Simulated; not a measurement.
Computed with an electronic-structure code on PBE0-D4/def2-TZVP structures; ΔE is electronic, products minus reactants. CCSD(T)/CBS is the MP2 limit (def2-TZVPP, def2-QZVPP) plus CCSD(T) − MP2 in def2-TZVPP, frozen cores. This one scheme is used for every species. DFT in def2-TZVPP. B3LYP here is the variant with VWN-RPA as its local correlation; programs differ in this. HSE06 is defined as in plane-wave codes. For Ge outer-core shells are correlated without core-valence functions, which leaves a few kJ/mol of doubt a bond. Scalar relativity is left out up to krypton.

Reaction (cleavage of the Ge–B bond): `[BH2][GeH]1[CH2][O]1` + H–F → `[F][GeH]1[CH2][O]1` + BH₃

```csv
level,ΔE (kJ/mol),difference from CCSD(T)/CBS
PBE-D4,-12.5,13.9
revPBE-D4,-14.7,11.7
r2SCAN-D4,-27.9,-1.5
B3LYP-D4,-34.0,-7.6
r2SCANh-D4,-29.2,-2.8
r2SCAN0-D4,-31.2,-4.8
BHLYP-D4,-46.8,-20.4
CAM-B3LYP-D4,-46.0,-19.6
ωB97M-V,-42.6,-16.2
r2SCAN,-28.7,-2.3
B3LYP,-38.3,-11.9
HSE06,-23.2,3.2
CAM-B3LYP,-48.6,-22.2
CCSD/def2-SVP,-48.2,-21.8
CCSD(T)/def2-TZVPP,-33.1,-6.7
HF/CBS(def2),-80.1,-53.7
CCSD(T)/CBS,-26.4,0
```

Largest T1 diagnostic among the species: 0.018.

From BLYP to BHLYP (50 % exact exchange), in def2-TZVPP and without D4, ΔE moves by −17.7 kJ/mol. In def2-TZVPP, CCSD(T) changes the Hartree–Fock value by +43.4 kJ/mol (the triples alone add +6.4 kJ/mol) and MP2 changes it by +42.2 kJ/mol. The D4 term adds +4.4 kJ/mol with B3LYP and +2.4 kJ/mol with PBE0; it sums over pairs of atoms, weighted by their polarisabilities, and B3LYP, whose exchange is more repulsive, gets the larger term.

CCSD(T)/CBS has its own doubt, a few kJ/mol and more with outer-core shells, so smaller differences from it don't rank the levels.

Wall times of runs on species here (2 to 9 atoms): revPBE-D4/def2-TZVPP single point (4 runs), 0.15 to 3.1 s each; B3LYP-D4/def2-TZVPP single point (4 runs), 0.25 to 7.5 s each; B97M-V/def2-TZVPP single point (4 runs), 0.45 to 16 s each; PBE0-D4/def2-TZVP vibrational analysis (4 runs), 1.2 s to 3 min each. They ran on 2 threads of Arm Neoverse V1 (where recorded). Some hosts were shared, so the times are rough. The program was a development build.
